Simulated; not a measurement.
# Nudged elastic band run: CH5AlF2

Input file:

```yaml
crystal:
  periodic: [false, false, false]
  atoms:
    - { symbol: Al, position_ang: [-1.793495, -0.28323, -0.095044] }
    - { symbol: H, position_ang: [-1.810403, -1.390886, 0.915224] }
    - { symbol: F, position_ang: [-1.645399, -0.544909, -1.69797] }
    - { symbol: F, position_ang: [-2.034671, 1.281323, 0.297741] }
    - { symbol: H, position_ang: [0.36791, 0.046329, 0.039635] }
    - { symbol: C, position_ang: [1.463851, 0.188216, 0.116635] }
    - { symbol: H, position_ang: [1.707209, 0.557977, 1.120976] }
    - { symbol: H, position_ang: [1.963066, -0.773523, -0.058574] }
    - { symbol: H, position_ang: [1.781933, 0.918703, -0.638622] }
basis:
  gaussian: { orbitals: STO-3G }
hamiltonian:
  xc: lda
neb:
  order_check: false
  images: 7
  f_tol: 0.05
  max_iterations: 60
  final_atoms:
    - { symbol: Al, position_ang: [-0.63505769, 0.45284992, -0.56267994] }
    - { symbol: H, position_ang: [-1.2810691, -1.73363106, 1.41165387] }
    - { symbol: F, position_ang: [-1.28947637, -0.41288059, -1.77729416] }
    - { symbol: F, position_ang: [-1.67957097, 1.46276893, 0.17356174] }
    - { symbol: H, position_ang: [-1.12808687, -1.19294345, 0.92318716] }
    - { symbol: C, position_ang: [1.20847213, 0.3679032, -0.11244678] }
    - { symbol: H, position_ang: [1.37886556, 0.60301552, 0.94640614] }
    - { symbol: H, position_ang: [1.6266246, -0.62975368, -0.30042906] }
    - { symbol: H, position_ang: [1.79929972, 1.08267121, -0.70195798] }
  initial_path:
    images:
      - { positions_ang: [[-1.793495, -0.28323, -0.095044], [-1.810403, -1.390886, 0.915224], [-1.645399, -0.544909, -1.69797], [-2.034671, 1.281323, 0.297741], [0.36791, 0.046329, 0.039635], [1.463851, 0.188216, 0.116635], [1.707209, 0.557977, 1.120976], [1.963066, -0.773523, -0.058574], [1.781933, 0.918703, -0.638622]] }
      - { positions_ang: [[-1.61638035, -0.15836733, -0.17839154], [-1.5720797, -1.34349545, 0.92656975], [-1.59014211, -0.52313221, -1.74431462], [-1.97930639, 1.34367309, 0.27821826], [0.27439289, -0.15416442, 0.20605933], [1.37061057, 0.13547145, 0.14725778], [1.66547018, 0.57302565, 1.08995544], [1.94146481, -0.73309236, -0.10145917], [1.5059711, 0.86008157, -0.62389423]] }
      - { positions_ang: [[-1.4392657, -0.03350465, -0.26173908], [-1.33375641, -1.29610491, 0.9379155], [-1.53488523, -0.50135542, -1.79065925], [-1.92394178, 1.40602319, 0.25869553], [0.18087579, -0.35465785, 0.37248365], [1.27737014, 0.08272691, 0.17788057], [1.62373136, 0.58807431, 1.05893488], [1.91986362, -0.69266172, -0.14434433], [1.23000921, 0.80146015, -0.60916646]] }
      - { positions_ang: [[-1.26215105, 0.09135802, -0.34508662], [-1.09543311, -1.24871436, 0.94926124], [-1.47962834, -0.47957863, -1.83700387], [-1.86857717, 1.46837328, 0.23917279], [0.08735868, -0.55515127, 0.53890798], [1.18412972, 0.02998236, 0.20850335], [1.58199253, 0.60312296, 1.02791432], [1.89826243, -0.65223108, -0.1872295], [0.95404731, 0.74283872, -0.59443869]] }
      - { positions_ang: [[-1.08503641, 0.21622069, -0.42843416], [-0.85710982, -1.20132381, 0.96060699], [-1.42437145, -0.45780184, -1.8833485], [-1.81321256, 1.53072338, 0.21965005], [-0.00615843, -0.7556447, 0.7053323], [1.09088929, -0.02276219, 0.23912613], [1.54025371, 0.61817161, 0.99689376], [1.87666124, -0.61180044, -0.23011466], [0.67808542, 0.68421729, -0.57971093]] }
      - { positions_ang: [[-0.97254173, 0.275378, -0.4619956], [-0.96309964, -1.33440062, 1.07336871], [-1.39064768, -0.44657153, -1.85683491], [-1.77980216, 1.51373477, 0.20812798], [-0.28664054, -0.86496939, 0.75979602], [1.120285, 0.07490416, 0.1512329], [1.49990667, 0.61438259, 0.98427186], [1.81415208, -0.61628875, -0.24769326], [0.95838899, 0.78383077, -0.61027269]] }
      - { positions_ang: [[-0.86004705, 0.33453531, -0.49555705], [-1.06908946, -1.46747743, 1.18613043], [-1.35692391, -0.43534121, -1.83032133], [-1.74639176, 1.49674616, 0.1966059], [-0.56712265, -0.97429408, 0.81425973], [1.14968071, 0.17257051, 0.06333968], [1.45955963, 0.61059357, 0.97164995], [1.75164292, -0.62077706, -0.26527186], [1.23869257, 0.88344425, -0.64083445]] }
      - { positions_ang: [[-0.74755237, 0.39369261, -0.52911849], [-1.17507928, -1.60055425, 1.29889215], [-1.32320014, -0.4241109, -1.80380774], [-1.71298137, 1.47975754, 0.18508382], [-0.84760476, -1.08361876, 0.86872344], [1.17907642, 0.27023685, -0.02455355], [1.4192126, 0.60680454, 0.95902805], [1.68913376, -0.62526537, -0.28285046], [1.51899614, 0.98305773, -0.67139622]] }
      - { positions_ang: [[-0.63505769, 0.45284992, -0.56267994], [-1.2810691, -1.73363106, 1.41165387], [-1.28947637, -0.41288059, -1.77729416], [-1.67957097, 1.46276893, 0.17356174], [-1.12808687, -1.19294345, 0.92318716], [1.20847213, 0.3679032, -0.11244678], [1.37886556, 0.60301552, 0.94640614], [1.6266246, -0.62975368, -0.30042906], [1.79929972, 1.08267121, -0.70195798]] }
```

Run as:

```bash
$ dft run input.yaml --threads 1 --pin off --max-ram 2048MiB --backend cpu --events-out ev --progress --plain --runs-dir out
```

Output, in part (warnings, iteration lines, the closing report on the highest movable image, with atoms numbered from 0):

```
NEB end point (image 0): max|allowed force component| = 1.755e-2 eV/Å (the criterion of neb.relax_end_points is 1.000e-2)
NEB end point (image 8): max|allowed force component| = 2.317e-2 eV/Å (the criterion of neb.relax_end_points is 1.000e-2)
NEB iter   1: max|band force component| = 4.987e0 eV/Å  barrier→ = 3.5325 eV  barrier← = 3.5349 eV  Δτ_max = 0.2000 Å  (199 SCF iters)
NEB iter   2: max|band force component| = 1.665e0 eV/Å  barrier→ = 2.6949 eV  barrier← = 2.6973 eV  Δτ_max = 0.2000 Å  (184 SCF iters)
NEB iter   3: max|band force component| = 1.912e0 eV/Å  barrier→ = 2.3616 eV  barrier← = 2.3639 eV  Δτ_max = 0.1007 Å  (175 SCF iters)
NEB iter   4: max|band force component| = 9.718e-1 eV/Å  barrier→ = 2.0045 eV  barrier← = 2.0068 eV  Δτ_max = 0.0988 Å  (172 SCF iters)
NEB iter   5: max|band force component| = 6.948e-1 eV/Å  barrier→ = 1.6477 eV  barrier← = 1.6500 eV  Δτ_max = 0.1005 Å  (164 SCF iters)
NEB iter   6: max|band force component| = 1.672e0 eV/Å  barrier→ = 1.5961 eV  barrier← = 1.5985 eV  CI = image 5  Δτ_max = 0.2000 Å  (170 SCF iters)
NEB iter   7: max|band force component| = 2.316e0 eV/Å  barrier→ = 2.0961 eV  barrier← = 2.0984 eV  CI = image 5  Δτ_max = 0.1008 Å  (176 SCF iters)
NEB iter   8: max|band force component| = 1.250e0 eV/Å  barrier→ = 2.3153 eV  barrier← = 2.3176 eV  CI = image 5  Δτ_max = 0.1004 Å  (168 SCF iters)
NEB iter   9: max|band force component| = 4.651e-1 eV/Å  barrier→ = 2.1969 eV  barrier← = 2.1992 eV  CI = image 5  Δτ_max = 0.2000 Å  (165 SCF iters)
NEB iter  10: max|band force component| = 2.857e0 eV/Å  barrier→ = 2.1919 eV  barrier← = 2.1943 eV  CI = image 5  Δτ_max = 0.1022 Å  (175 SCF iters)
NEB iter  11: max|band force component| = 9.788e-1 eV/Å  barrier→ = 2.1906 eV  barrier← = 2.1930 eV  CI = image 5  Δτ_max = 0.1974 Å  (151 SCF iters)
NEB iter  12: max|band force component| = 7.289e-1 eV/Å  barrier→ = 2.1902 eV  barrier← = 2.1925 eV  CI = image 5  Δτ_max = 0.2000 Å  (161 SCF iters)
NEB iter  13: max|band force component| = 1.237e0 eV/Å  barrier→ = 2.1901 eV  barrier← = 2.1924 eV  CI = image 5  Δτ_max = 0.1011 Å  (161 SCF iters)
NEB iter  14: max|band force component| = 3.347e-1 eV/Å  barrier→ = 2.1900 eV  barrier← = 2.1924 eV  CI = image 5  Δτ_max = 0.1190 Å  (155 SCF iters)
NEB iter  15: max|band force component| = 1.551e-1 eV/Å  barrier→ = 2.1900 eV  barrier← = 2.1923 eV  CI = image 5  Δτ_max = 0.1843 Å  (152 SCF iters)
NEB iter  16: max|band force component| = 5.566e0 eV/Å  barrier→ = 2.1900 eV  barrier← = 2.1923 eV  CI = image 5  Δτ_max = 0.0948 Å  (159 SCF iters)
NEB iter  17: max|band force component| = 1.089e0 eV/Å  barrier→ = 2.1899 eV  barrier← = 2.1922 eV  CI = image 5  Δτ_max = 0.1362 Å  (152 SCF iters)
NEB iter  18: max|band force component| = 2.041e-1 eV/Å  barrier→ = 2.1898 eV  barrier← = 2.1921 eV  CI = image 5  Δτ_max = 0.1890 Å  (153 SCF iters)
NEB iter  19: max|band force component| = 9.460e-1 eV/Å  barrier→ = 2.1896 eV  barrier← = 2.1919 eV  CI = image 5  Δτ_max = 0.0943 Å  (173 SCF iters)
NEB iter  20: max|band force component| = 4.141e-1 eV/Å  barrier→ = 2.1892 eV  barrier← = 2.1915 eV  CI = image 5  Δτ_max = 0.1920 Å  (164 SCF iters)
NEB iter  21: max|band force component| = 1.503e0 eV/Å  barrier→ = 2.1884 eV  barrier← = 2.1908 eV  CI = image 5  Δτ_max = 0.0941 Å  (173 SCF iters)
NEB iter  22: max|band force component| = 5.541e-1 eV/Å  barrier→ = 2.1873 eV  barrier← = 2.1896 eV  CI = image 5  Δτ_max = 0.1470 Å  (168 SCF iters)
NEB iter  23: max|band force component| = 2.921e-1 eV/Å  barrier→ = 2.1859 eV  barrier← = 2.1882 eV  CI = image 5  Δτ_max = 0.0902 Å  (165 SCF iters)
NEB iter  24: max|band force component| = 3.379e-1 eV/Å  barrier→ = 2.1844 eV  barrier← = 2.1867 eV  CI = image 5  Δτ_max = 0.0452 Å  (168 SCF iters)
NEB iter  25: max|band force component| = 1.526e-1 eV/Å  barrier→ = 2.1827 eV  barrier← = 2.1851 eV  CI = image 5  Δτ_max = 0.0505 Å  (169 SCF iters)
NEB iter  26: max|band force component| = 5.946e-2 eV/Å  barrier→ = 2.1808 eV  barrier← = 2.1831 eV  CI = image 5  Δτ_max = 0.0904 Å  (167 SCF iters)
NEB iter  27: max|band force component| = 2.951e-1 eV/Å  barrier→ = 2.1788 eV  barrier← = 2.1812 eV  CI = image 5  Δτ_max = 0.0457 Å  (169 SCF iters)
NEB iter  28: max|band force component| = 1.134e-1 eV/Å  barrier→ = 2.1766 eV  barrier← = 2.1789 eV  CI = image 5  Δτ_max = 0.0531 Å  (168 SCF iters)
NEB iter  29: max|band force component| = 1.904e-1 eV/Å  barrier→ = 2.1747 eV  barrier← = 2.1770 eV  CI = image 5  Δτ_max = 0.0265 Å  (167 SCF iters)
NEB iter  30: max|band force component| = 1.315e-1 eV/Å  barrier→ = 2.1735 eV  barrier← = 2.1758 eV  CI = image 5  Δτ_max = 0.0266 Å  (170 SCF iters)
NEB iter  31: max|band force component| = 1.262e-1 eV/Å  barrier→ = 2.1723 eV  barrier← = 2.1746 eV  CI = image 5  Δτ_max = 0.0133 Å  (169 SCF iters)
NEB iter  32: max|band force component| = 4.592e-2 eV/Å  barrier→ = 2.1717 eV  barrier← = 2.1740 eV  CI = image 5  Δτ_max = 0.0000 Å  (327 SCF iters)
Total energy: -12900.64622556 eV, -474.0900044172 hartree
Atom 0 at    -1.056770     0.138991    -0.263493 Å, force     0.002450     0.008357     0.014950 eV/Å
Atom 1 at    -0.971231    -1.242042     0.696433 Å, force     0.000086    -0.000170    -0.002626 eV/Å
Atom 2 at    -1.416945    -0.261859    -1.803768 Å, force    -0.000145     0.003296    -0.001816 eV/Å
Atom 3 at    -1.753712     1.370435     0.550300 Å, force    -0.001933    -0.002583    -0.001055 eV/Å
Atom 4 at    -0.000472    -0.826960     0.549385 Å, force     0.001047    -0.011701    -0.013618 eV/Å
Atom 5 at     0.995044     0.117103     0.084430 Å, force    -0.015920     0.005668    -0.020030 eV/Å
Atom 6 at     1.200799     0.899059     0.825507 Å, force     0.007661     0.009071     0.000290 eV/Å
Atom 7 at     1.721810    -0.692930     0.271822 Å, force     0.009967     0.001890     0.017232 eV/Å
Atom 8 at     1.281479     0.498203    -0.910616 Å, force    -0.003214    -0.013829     0.006673 eV/Å
Dipole moment:     0.158763    -0.054710     0.041138 e Å
```

The forces met the threshold. Neighbouring images differ by up to 1.8 eV, so the band resolves the path poorly. A vibrational analysis at the climbing image gives one clearly imaginary mode, 1470i cm⁻¹: a first-order saddle point. The orbitals stay closed-shell, which can raise the energy where a bond breaks towards radicals; this wasn't checked here. Limits of this set-up: minimal basis.

Final band (atoms are numbered from 1 in the order of the input):

| image | path coordinate (Å) | energy (eV) | Al1–H2 (Å) | H5–C6 (Å) | Al1–C6 (Å) |
| --- | --- | --- | --- | --- | --- |
| 0 | 0.00 | 0.00 | 1.50 | 1.11 | 3.30 |
| 1 | 0.59 | 0.01 | 1.50 | 1.11 | 3.25 |
| 2 | 1.18 | 0.01 | 1.50 | 1.11 | 3.13 |
| 3 | 1.78 | 0.06 | 1.50 | 1.10 | 2.87 |
| 4 | 2.37 | 0.67 | 1.52 | 1.14 | 2.48 |
| 5 | 2.96 | 2.17 | 1.68 | 1.45 | 2.08 |
| 6 | 3.79 | 0.36 | 2.31 | 2.11 | 1.91 |
| 7 | 4.62 | 0.01 | 2.98 | 2.70 | 1.90 |
| 8 | 5.45 | 0.00 | 3.02 | 2.99 | 1.90 |

The run took 2.8 min on 1 thread of Intel(R) Xeon(R) Platinum 8375C CPU @ 2.90GHz (Ice Lake), on a shared host, peak memory 0.1 GiB.
